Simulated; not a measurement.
Spin states of ReS, started linear. Each multiplicity (2, 4, 6, 8) was relaxed separately from this start (or a copy with other small noise):

```xyz
2

Re    -0.0230    -0.0150    -1.1241
S      0.0230     0.0150     1.1241
```

Charge 0. Energies are electronic, without zero-point terms. Only these multiplicities were tried. The multiplicity alone is fixed; the spatial state is the one that the search reached.

Task: What spin state does B3LYP (VWN5)/def2-TZVP with def2 ECPs (unrestricted) prefer here?

Result: Sextet < quartet < doublet < octet. The sextet lies lowest; the quartet follows 4.1 kcal/mol above it.

```
state    ΔE (kcal/mol)   <S²>  point group     bonding  Hessian
-------  -------------  -----  -----------  ----------  -------
doublet           14.6   1.79          C∞v  same bonds  minimum
quartet            4.1   3.84          C∞v  same bonds  minimum
sextet             0.0   8.77          C∞v  same bonds  minimum
octet             49.0  15.76          C∞v  same bonds  minimum
```

- doublet: Bond lengths (Å): Re1–S2 2.055.
- quartet: Distances (Å): Re1–S2 2.079.
- sextet: Distances (Å): Re1–S2 2.143.
- octet: Distances (Å): Re1–S2 2.525.

Spin–orbit coupling is left out, which matters for heavy atoms.
doublet: <S²> is 1.79 against 0.75 for a pure state, so the energy is that of a mixture of spin states.
